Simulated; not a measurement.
Problem. All-electron atom: Mt in [Rn] 5f14 6d7 7s2 (a chosen configuration; the ground configuration is not known). Method: Dirac Kohn-Sham, revPBE, spin-unpolarised, spherical densities, point nucleus; open shells are shared between the two j in proportion to 2j + 1; computed with a radial shooting solver on a logarithmic mesh with Libxc functionals.

Spin-orbit splittings of the eigenvalues, e(l+1/2) - e(l-1/2), with zeta = 2 splitting/(2l+1) and mean radii in bohr:

shell  occ.  splitting (eV)  zeta (eV)  <r> j=l-1/2  <r> j=l+1/2
2p        6            9337       6225      0.03314      0.04606
3p        6            2245       1496       0.1037       0.1268
3d       10           394.6      157.8       0.1082       0.1145
4p        6           632.3      421.5       0.2362       0.2786
4d       10           104.5      41.79       0.2704       0.2818
4f       14           30.37      8.677       0.2616       0.2669
5p        6               ?          ?       0.4882       0.5732
5d       10           25.21      10.09       0.6110       0.6373
5f       14           4.907      1.402       0.7681       0.7877
6p        6           33.60      22.40        1.080        1.329
6d        7           2.201     0.8804        1.888        2.074

Estimate the 5p splitting.

Solution. 176.5 eV (zeta = 117.6 eV).

Time and hardware: the calculation behind this took 0.31 s (wall time) on one thread (processor not recorded).
